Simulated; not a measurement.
The first iterations of a band of BH₄NSSi (8 atoms, charge 0, multiplicity 1).

Level of theory: RKS PBE-D4/def2-SVP.

```
movable images  : 7
climbing image  : yes
spring          : 5.0 eV/Å²
optimiser       : quadratic models (default)
start path      : through a guess of the saddle point
force threshold : 0.05 eV/Å
iteration limit : 60
end points      : relaxed
```

Initial state:

```xyz
8
Properties=species:S:1:pos:R:3
B -0.164 1.541 -1.547
N 0.131 0.771 -0.588
Si 0.515 -0.310 0.703
S -0.439 -2.235 0.491
H -0.440 2.267 -2.448
H 0.113 0.341 1.995
H 1.980 -0.628 0.700
H -1.695 -1.747 0.695
```

Final state:

```xyz
8
Properties=species:S:1:pos:R:3
B -0.642 0.528 -2.025
N 0.007 0.916 -0.857
Si 0.493 -0.100 0.533
S -0.425 -2.032 0.393
H 0.180 1.933 -0.794
H 0.116 0.666 1.768
H 1.967 -0.367 0.519
H -1.697 -1.545 0.463
```

| iteration | highest image above the first end (eV) | largest band force component (eV/Å) |
| --- | --- | --- |
| 1 | 6.792 | 36.686 |
| 2 | 3.065 | 4.044 |
| 3 | 2.970 | 2.246 |
| 4 | 2.862 | 1.718 |
| 5 | 2.767 | 0.857 |

Task: Does the band converge within its limit, and where does its top end?

Result: The run converged. It ended after 15 iterations with the highest image 3.010 eV above the first end. Neighbouring images differ by up to 1.4 eV, so the band resolves the path poorly. A vibrational analysis at the climbing image gives one clearly imaginary mode, 1334i cm⁻¹: a first-order saddle point. The orbitals stay closed-shell, which can raise the energy where a bond breaks towards radicals; this wasn't checked here.

Run time: 2.3 min on 2 threads of Intel(R) Xeon(R) Platinum 8488C (Sapphire Rapids) (shared host), peak memory 0.14 GiB.
